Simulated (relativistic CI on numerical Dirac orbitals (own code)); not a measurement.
# Electric-dipole lines of Cn⁸³⁺

These numbers are calculated, not measured: Dirac-Coulomb-Breit CI, separate exchange-only KLI orbitals for each configuration, QED by a radiative potential, unscaled Slater integrals (own radial code, finite nucleus).

Configurations in the expansion (outside the closed core [Ar]): 3d10.4s, 3d10.4p, 3d10.4d, 3d10.4f, 3d10.5s, 3d10.5p, 3d10.5d, 3d9.4s2, 3d10.5f, 3d10.5g, 3d9.4p2, 3d8.4s.4p2, 3d9.4p.4d, 3d10.6s, 3d9.4s.4p, 3d8.4s.4d2, 3d10.6p, 3d9.4p.4f, 3d10.6d, 3d9.4d2, 3d8.4s.4f2, 3d10.6f, 3d9.4s.4d, 3d9.4d.4f, 3d10.7s, 3d9.4f2, 3d9.4s.4f, 3d10.8s, 3d8.4s2.4p, 3d8.4s2.4d, 3d9.4s.5s, 3d8.4s2.4f, 3d9.4s.5p, 3d8.4s.4p.4d, 3d9.4s.5d, 3d8.4s.4p.4f. Levels of other configurations are missing.

| λ vac (Å) | Lower | Upper | A (s⁻¹) | gf | Branching (%) |
| --- | --- | --- | --- | --- | --- |
| 1.9473 | 3d10.4s 2S_1/2 [1] | 3d9.4s.4f 2P°_3/2 [194] | 2.28e+15 | 5.19e+00 | 99.9 |
| 1.9474 | 3d10.4p 2P°_1/2 [2] | 3d9.4p.4f 2P_1/2 [212] | 2.46e+15 | 2.80e+00 | 99.9 |
| 1.9476 | 3d10.4s 2S_1/2 [1] | 3d9.4s.4f 2P°_1/2 [193] | 2.43e+15 | 2.77e+00 | 99.9 |
| 1.9495 | 3d10.4p 2P°_1/2 [2] | 3d9.4p.4f 2D_3/2 [210] | 2.47e+15 | 5.64e+00 | 98.0 |
| 2.0781 | 3d10.4p 2P°_3/2 [3] | 3d9.4p.4f 2S_1/2 [340] | 2.14e+15 | 2.78e+00 | 98.7 |
| 2.0789 | 3d10.4s 2S_1/2 [1] | 3d9.4s.4f 2P°_1/2 [134] | 2.09e+15 | 2.71e+00 | 100.0 |
| 2.0798 | 3d10.4p 2P°_3/2 [3] | 3d9.4p.4f 2D_5/2 [339] | 2.14e+15 | 8.34e+00 | 97.8 |
| 2.0799 | 3d10.4s 2S_1/2 [1] | 3d9.4s.4f 2P°_3/2 [133] | 2.14e+15 | 5.56e+00 | 100.0 |
| 2.0801 | 3d10.4p 2P°_3/2 [3] | 3d9.4p.4f 2P_3/2 [338] | 2.05e+15 | 5.33e+00 | 98.7 |
| 2.0812 | 3d10.4p 2P°_1/2 [2] | 3d9.4p.4f 2D_3/2 [172] | 2.17e+15 | 5.64e+00 | 99.9 |
| 2.0816 | 3d10.4p 2P°_1/2 [2] | 3d9.4p.4f 2P_1/2 [171] | 2.18e+15 | 2.83e+00 | 100.0 |
| 4.3015 | 3d10.4p 2P°_3/2 [3] | 3d10.5d 2D_5/2 [13] | 6.45e+13 | 1.07e+00 | 89.5 |
| 4.5470 | 3d10.4d 2D_3/2 [4] | 3d10.5f 2F°_5/2 [18] | 1.21e+14 | 2.26e+00 | 92.0 |
| 4.8025 | 3d10.4d 2D_5/2 [5] | 3d10.5f 2F°_7/2 [19] | 1.32e+14 | 3.64e+00 | 99.3 |
| 5.2425 | 3d10.4f 2F°_5/2 [6] | 3d10.5g 2G_7/2 [20] | 2.22e+14 | 7.33e+00 | 96.2 |
| 5.3377 | 3d10.4f 2F°_7/2 [7] | 3d10.5g 2G_9/2 [21] | 2.26e+14 | 9.63e+00 | 99.7 |
| 5.9424 | 3d10.4p 2P°_3/2 [3] | 3d10.5s 2S_1/2 [8] | 9.35e+13 | 9.90e-01 | 77.5 |
| 8.5782 | 3d10.5d 2D_3/2 [12] | 3d10.6f 2F°_5/2 [58] | 2.88e+13 | 1.90e+00 | 25.7 |
| 9.0079 | 3d10.5d 2D_5/2 [13] | 3d10.6f 2F°_7/2 [59] | 3.28e+13 | 3.19e+00 | 29.7 |
| 9.6605 | 3d9.4s.4p 4D°_5/2 [14] | 3d9.4s.4d 4D_5/2 [52] | 2.17e+13 | 1.82e+00 | 67.3 |
| 9.6842 | 3d9.4s.4p 4D°_5/2 [14] | 3d9.4s.4d 2G_7/2 [51] | 1.71e+13 | 1.92e+00 | 55.2 |
| 9.6848 | 3d9.4s.4p 2F°_7/2 [15] | 3d9.4s.4d 2F_7/2 [56] | 1.63e+13 | 1.84e+00 | 39.0 |
| 9.6888 | 3d9.4p2 2D_5/2 [22] | 3d9.4p.4d 2D°_5/2 [84] | 4.18e+13 | 3.53e+00 | 99.2 |
| 9.6986 | 3d9.4s.4p 2F°_5/2 [16] | 3d9.4s.4d 2F_7/2 [56] | 2.44e+13 | 2.75e+00 | 58.3 |
| 9.7298 | 3d9.4p2 2D_5/2 [22] | 3d9.4p.4d 2F°_7/2 [83] | 4.08e+13 | 4.63e+00 | 99.3 |
| 9.7327 | 3d9.4s.4p 2F°_5/2 [25] | 3d9.4s.4d 2G_7/2 [119] | 4.17e+13 | 4.73e+00 | 99.5 |
| 9.7339 | 3d9.4p2 2D_3/2 [28] | 3d9.4p.4d 2F°_5/2 [158] | 4.14e+13 | 3.53e+00 | 45.5 |
| 9.7429 | 3d9.4s.4p 2F°_7/2 [15] | 3d9.4s.4d 2G_9/2 [53] | 4.17e+13 | 5.93e+00 | 99.9 |
| 9.7898 | 3d10.4p 2P°_1/2 [2] | 3d10.4d 2D_3/2 [4] | 2.99e+13 | 1.72e+00 | 99.7 |
| 10.222 | 3d9.4s.4p 4F°_9/2 [31] | 3d9.4p2 4F_9/2 [181] | 2.19e+13 | 3.42e+00 | 41.0 |
| 10.287 | 3d9.4s2 2D_5/2 [11] | 3d9.4s.4p 2D°_5/2 [38] | 3.55e+13 | 3.38e+00 | 99.8 |
| 10.304 | 3d9.4s.4p 4D°_5/2 [14] | 3d9.4p2 4D_7/2 [40] | 1.89e+13 | 2.41e+00 | 73.4 |
| 10.317 | 3d9.4s2 2D_5/2 [11] | 3d9.4s.4p 2P°_3/2 [37] | 3.62e+13 | 2.31e+00 | 42.1 |
| 10.324 | 3d9.4s2 2D_3/2 [23] | 3d9.4s.4p 2F°_5/2 [80] | 3.56e+13 | 3.41e+00 | 99.6 |
| 10.333 | 3d9.4s2 2D_5/2 [11] | 3d9.4s.4p 2F°_7/2 [36] | 3.58e+13 | 4.59e+00 | 99.8 |
| 10.401 | 3d9.4s.4d 2G_9/2 [53] | 3d9.4p.4d 2H°_11/2 [217] | 3.83e+13 | 7.45e+00 | 66.6 |
| 10.411 | 3d9.4s.4p 2F°_7/2 [15] | 3d9.4p2 2G_9/2 [42] | 1.50e+13 | 2.44e+00 | 99.2 |
| 10.416 | 3d10.4s 2S_1/2 [1] | 3d10.4p 2P°_3/2 [3] | 2.62e+13 | 1.70e+00 | 100.0 |
| 10.498 | 3d9.4s.4d 4G_11/2 [60] | 3d9.4p.4d 4H°_13/2 [235] | 2.67e+13 | 6.17e+00 | 99.9 |
| 10.509 | 3d9.4s.4p 2F°_7/2 [36] | 3d9.4p2 4F_9/2 [181] | 2.78e+13 | 4.60e+00 | 52.1 |
| 20.425 | 3d10.5p 2P°_1/2 [9] | 3d10.5d 2D_3/2 [12] | 9.55e+12 | 2.39e+00 | 20.3 |
| 21.769 | 3d10.5s 2S_1/2 [8] | 3d10.5p 2P°_3/2 [10] | 7.89e+12 | 2.24e+00 | 20.8 |
| 26.833 | 3d10.4p 2P°_3/2 [3] | 3d10.4d 2D_5/2 [5] | 2.08e+12 | 1.35e+00 | 98.8 |
| 54.770 | 3d10.5p 2P°_3/2 [10] | 3d10.5d 2D_5/2 [13] | 7.07e+11 | 1.91e+00 | 1.0 |
| 76.837 | 3d10.5d 2D_5/2 [13] | 3d10.5f 2F°_7/2 [19] | 2.36e+11 | 1.67e+00 | 0.2 |

Terms are leading LS components. Brackets give the number of a level in order of energy, since labels repeat. The list gives strong lines, with weight on those to low levels, without lines whose two gauges differ by over a factor of 2.5, among the lowest 400 of 4281 levels, so that lines to higher ones, which can be the strongest, are missing. Levels whose partners in the same complex of configurations lie outside the list can be far off, and so can their lines. Rates are taken at the computed energies, electric ones in the length gauge.

At this charge energies of transitions that change n are usually good to better than 1 %, and those within a shell (Δn = 0) to a few per cent.

LS names give the leading component of a level, which can be under half, so a name can repeat, a term be missing and a line seem to break the LS rules.

Run time: the run behind this took 6 s (wall time) on one thread (processor not recorded).
